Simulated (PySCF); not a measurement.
Geometry:
```csv
atom,x (Å),y (Å),z (Å)
C1,-1.381,-1.373,-0.183
C2,-0.906,-0.047,0.377
C3,-2.032,0.795,0.950
O4,-0.273,0.675,-0.671
Ge5,1.357,1.334,-0.456
C6,2.707,-0.122,-0.258
O7,3.881,0.106,-0.147
O8,2.198,-1.360,-0.256
H9,-0.524,-1.949,-0.559
H10,-2.077,-1.198,-1.018
H11,-1.898,-1.968,0.586
H12,-0.179,-0.260,1.189
H13,-1.644,1.745,1.349
H14,-2.552,0.266,1.762
H15,-2.762,1.031,0.160
H16,1.440,2.186,0.824
H17,1.670,2.123,-1.728
H18,2.946,-1.975,-0.152
```

Geometry: PBE0-D3(BJ)/def2-SVP; GIAO shifts from PySCF, gas phase, non-relativistic, averaged over equivalent atoms.

At wB97X-D/pcSseg-1 (210 basis functions, 49 s wall time on 1 thread of an Arm Neoverse V2, shared host):
| atoms | δ (ppm) |
| --- | --- |
| C6 | 183.9 |
| C2 | 70.2 |
| C1/C3 | 26.7 |
| O7 | 494.5 |
| O8 | 233.8 |
| O4 | 50.3 |
| Ge5 | -98.1 |
| H18 | 6.36 |
| H16/H17 | 4.92 |
| H12 | 3.66 |
| H9/H10/H11/H13/H14/H15 | 1.27 |

Chemical shifts δ = σref − σ; TMS for ¹³C (σ = 184.54 ppm), ¹H (σ = 31.38 ppm); ¹⁷O (σ = 333.19 ppm) vs H2O; ⁷³Ge (σ = 1329.87 ppm) vs GeMe4, all at this level.

What do these become at PBE0/pcSseg-1?

Answers


```tsv
atoms	δ at PBE0/pcSseg-1	change
C6	182.9	-1.0
C2	71.0	+0.8
C1/C3	26.3	-0.4
O7	497.2	+2.7
O8	238.8	+5.0
O4	56.3	+6.0
Ge5	-100.2	-2.1
H18	6.32	-0.04
H16/H17	4.98	+0.06
H12	3.76	+0.10
H9/H10/H11/H13/H14/H15	1.26	-0.01
```

δ = σ(ref) − σ, references computed at the same level: TMS for ¹³C (σref 184.41) and ¹H (σref 31.27); ¹⁷O (σref 334.56) against H2O; ⁷³Ge (σref 1330.28) vs GeMe4.

The largest change is at O4 (oxygen bonded to C, Ge). Cost: 210 basis functions, 44 s wall time on 1 thread of an Arm Neoverse V2, shared host. The order of the carbon signals is the same at both levels.

Relativistic effects, spin–orbit coupling among them, are left out; they matter for Ge and for the light atoms bonded to it. Hydrogen bonding in solution deshields acid and N–H amide carbonyl carbons by as much as 10 ppm beyond these values. Unscaled 17O shifts of doubly bonded oxygen tend to come out too high, by tens of ppm or more. Experimental scales use liquid or dissolved standards, which lie at an offset from isolated H2O (liquid H2O: subtract about 36 ppm).
